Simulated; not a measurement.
U+, configuration [Rn] 5f3 7s2. All-electron calculation, Dirac Kohn-Sham, PBE, spin-unpolarised, spherical densities, finite nucleus; open shells fill j = l - 1/2 first; Fermi nuclear charge, rms radius 5.8571 fm. Program: a radial shooting solver on a logarithmic mesh with Libxc functionals.

Unscreened Slater integrals over Kohn-Sham orbitals (hartree). Large and small components are both included. Empty in this configuration: 5f7/2.

integral            value
F0(7s1/2,7s1/2)   0.24312
F0(7s1/2,5f5/2)   0.30309
G3(7s1/2,5f5/2)  0.023207
F0(7s1/2,6p3/2)   0.29415
G1(7s1/2,6p3/2)  0.035407
F0(7s1/2,6p1/2)   0.29913
G1(7s1/2,6p1/2)  0.021456
F0(7s1/2,5f7/2)   0.30207
G3(7s1/2,5f7/2)  0.024779
F0(5f5/2,5f5/2)   0.63386
F2(5f5/2,5f5/2)   0.30885
F4(5f5/2,5f5/2)   0.19909
F0(5f5/2,6p3/2)   0.52900
F2(5f5/2,6p3/2)   0.24016
G2(5f5/2,6p3/2)   0.16931
G4(5f5/2,6p3/2)   0.12302
F0(5f5/2,6p1/2)   0.57720
G2(5f5/2,6p1/2)   0.21598
F0(5f5/2,5f7/2)   0.62465
F2(5f5/2,5f7/2)   0.30373
F4(5f5/2,5f7/2)   0.19559
G2(5f5/2,5f7/2)   0.30343
G4(5f5/2,5f7/2)   0.19544
G6(5f5/2,5f7/2)   0.14246
F0(6p3/2,6p3/2)   0.47937
F2(6p3/2,6p3/2)   0.26203
F0(6p3/2,6p1/2)   0.50862
G2(6p3/2,6p1/2)   0.26266
F0(6p3/2,5f7/2)   0.52401
F2(6p3/2,5f7/2)   0.24066
G2(6p3/2,5f7/2)   0.17372
G4(6p3/2,5f7/2)   0.12556
F0(6p1/2,6p1/2)   0.54657
F0(6p1/2,5f7/2)   0.57073
G4(6p1/2,5f7/2)   0.15547
F0(5f7/2,5f7/2)   0.61579
F2(5f7/2,5f7/2)   0.29902
F4(5f7/2,5f7/2)   0.19241
F6(5f7/2,5f7/2)   0.14020

Cost: the run behind this took 0.3 s on one thread (processor not recorded).
